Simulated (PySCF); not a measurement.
Order these species by their calculated properties.

All species are isolated and taken at one optimised geometry, non-relativistic unless stated. Electronic properties by PySCF.

Dipoles, sizes and rotational constants follow the conformer. The torsions of the flexible species, by atom-mapped SMILES:
- `[CH2:1]=[C:2]([CH3:3])[C@@:4]1([F:5])[CH2:6][C:7](=[O:8])[CH:9]=[C:10]1[F:11]`: C1–C2–C4–F5 -13°
- `[F:1][CH2:2][C:3]1[CH:4]=[CH:5][CH:6]=[CH:7]1`: F1–C2–C3–C4 0°
- `[CH3:1][CH2:2][CH2:3][N:4]([CH3:5])[NH:6][SiH3:7]`: C1–C2–C3–N4 178°, C2–C3–N4–C5 -171°, C3–N4–N6–Si7 -140°
- `[CH3:1][CH:2]([CH3:3])[O:4][C@@H:5]([CH3:6])[C@H:7]([F:8])[C:9]#[N:10]`: C1–C2–O4–C5 -157°, C2–O4–C5–C6 98°, O4–C5–C7–F8 -179°
- `[CH3:1][C:2]([CH3:3])([CH3:4])[NH:5][NH:6][SiH3:7]`: C1–C2–N5–N6 -60°, C2–N5–N6–Si7 114°
- `[CH3:1][CH2:2][n:3]1[n:4][cH:5][c:6]([S:7][CH3:8])[n:9]1`: C1–C2–N3–N4 -88°, C5–C6–S7–C8 180°
- `[CH:1]#[C:2][C:3](=[CH2:4])[O:5][C:6]([F:7])([F:8])[F:9]`: C2–C3–O5–C6 0°, C3–O5–C6–F7 180°

The conformers of `CCCC[P@@H+](CC)CO` and `O=[P@H]1C=C(C(F)(F)F)CC1` aren't listed.

(1) Rank by smallest rotational constant, highest first (GFN2-xTB).
A. `N([SiH3])N(C)CCC`
B. `C=C[S-]`
C. `C[C](C)C#N` [radical]
D. `FC[C]1C=CC=C1` [radical]
E. `C=C(C)[C@@]1(F)CC(=O)C=C1F`

(2) Rank by HOMO–LUMO gap, lowest first (PBE0/pcSseg-1 at GFN2-xTB geometries).
A. `O=[P@H]1C=C(C(F)(F)F)CC1`
B. `CCCC[P@@H+](CC)CO`
C. `CCCN(C)N[SiH3]`
D. `CC(C)O[C@@H](C)[C@H](F)C#N`

(3) Rank by HOMO energy, highest first (PBE0/pcSseg-1 at GFN2-xTB geometries).
A. `CC(C)(C)NN[SiH3]`
B. `CCN1N=CC(SC)=N1`
C. `C(N(C)N[SiH3])CC`
D. `CCCC[P@@H+](CC)CO`

(4) By how much do the two ends of that ranking differ?

(5) Rank by dipole moment, highest first (PBE0/pcSseg-1 at GFN2-xTB geometries).
A. `CCN1N=CC(SC)=N1`
B. `CCCN(C)N[SiH3]`
C. `C#CC(=C)OC(F)(F)F`
D. `CC(C)O[C@@H](C)[C@H](F)C#N`

Results:

(1) B (5.555 GHz), C (2.842 GHz), D (1.509 GHz), A (0.903 GHz), E (0.845 GHz).

(2) A (6.56 eV), C (7.35 eV), D (7.83 eV), B (9.07 eV).

(3) A (-6.00 eV), B (-6.18 eV), C (-6.57 eV), D (-12.73 eV).

(4) By 6.73 eV, between `CC(C)(C)NN[SiH3]` and `CCCC[P@@H+](CC)CO`.

(5) D (3.82 D), C (2.55 D), A (2.03 D), B (1.39 D).

Run times: 11 timed runs behind this (inputs of 6 to 27 atoms) needed 2.6 s to 2.9 min of wall time each (median 61 s), on one thread of various AMD EPYC, Arm Neoverse and Intel Xeon processors (where recorded). Some hosts were shared with other jobs.
